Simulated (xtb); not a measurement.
C₂H₂Cl₂, triplet, geometry from GFN2-xTB (a higher spin typed on purpose: for a closed-shell molecule this is an excited state), atoms displaced at random by about 0.05 Å a coordinate. Base run: GFN1-xTB (xtb).

The xtb input:
```
$ xtb mol.xyz --gfn 1 --uhf 2 --opt --json

# file mol.xyz
6

Cl     1.87067887    -0.02759628     0.35224277
C      0.57271134    -0.36590163    -0.79372583
C     -0.64366729     0.38790918    -0.80243587
Cl    -1.81820182    -0.10766973     0.30193467
H      0.82855834    -1.31845805    -1.19318628
H     -0.72745061     1.27128034    -1.23918431
```

Variants of this job, named by their change:

```csv
change,ΔE vs base (kJ/mol),optimiser steps
base,0.00,7
engine = inertial,0.03,-
opt level = lax,0.01,6
opt level = loose,0.01,6
opt level = tight,0.00,8
engine = lbfgs,0.00,-
alpb = acetonitrile,-13.12,7
opt level = sloppy,0.05,5
opt level = crude,0.22,4
alpb = ch2cl2,-15.90,7
```
